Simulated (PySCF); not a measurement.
# Spinor energies of Cf⁸¹⁺ (californium, charge +81)

Start: [Ne] 3s2 3p5; 3p1/2 filled at m_j = +1/2; 3p3/2 filled at m_j = -3/2, -1/2, +1/2, +3/2. Calculated with PySCF 2.14 in an uncontracted even-tempered set (17 s from 34 bohr⁻², ratio 2.4; 15 p from 44 bohr⁻², ratio 2.4; 4 d from 150 bohr⁻², ratio 2.6; 4 f from 230 bohr⁻², ratio 2.6): generalised Hartree-Fock with the X2C-1e Hamiltonian and a Gaussian nucleus; one run each with spin-orbit coupling (SO) screened by Boettger's factors, then bare. This is a chosen level, not necessarily the ground level.

```csv
spinor shell,electrons,"ε, screened SO (eV)","ε, bare SO (eV)",weight of nominal j (bare SO),"rms radius, bare SO (bohr)"
1s1/2,2,-143386.1,-143381.6,1.000,0.0138
2s1/2,2,-33554.2,-33553.1,1.000,0.0555
2p1/2,2,-32713.5,-32830.8,1.000,0.0460
2p3/2,4,-27374.0,-27348.6,1.000,0.0562
3s1/2,2,-13251.5,-13251.3,1.000,0.136
3p1/2,1,-12938.6,-12969.2,1.000,0.127
3p3/2,4,-11488.8,-11481.8,1.000,0.144
```

```csv
quantity,screened SO,bare SO
E (hartree),-24363.93675,-24369.11292
M_J,1/2,1/2
⟨J²⟩,0.750,0.750
⟨L²⟩,2.151,2.159
⟨S²⟩,0.901,0.909
```

Each row is a mean over spinors that exchange with the open shell spreads, by up to 35.797 eV (2p1/2).

Breit and QED terms are absent; they matter most for the inner s and p1/2 levels.

Densities and radii are taken from the X2C orbitals without a picture-change correction, which distorts them close to the nucleus.
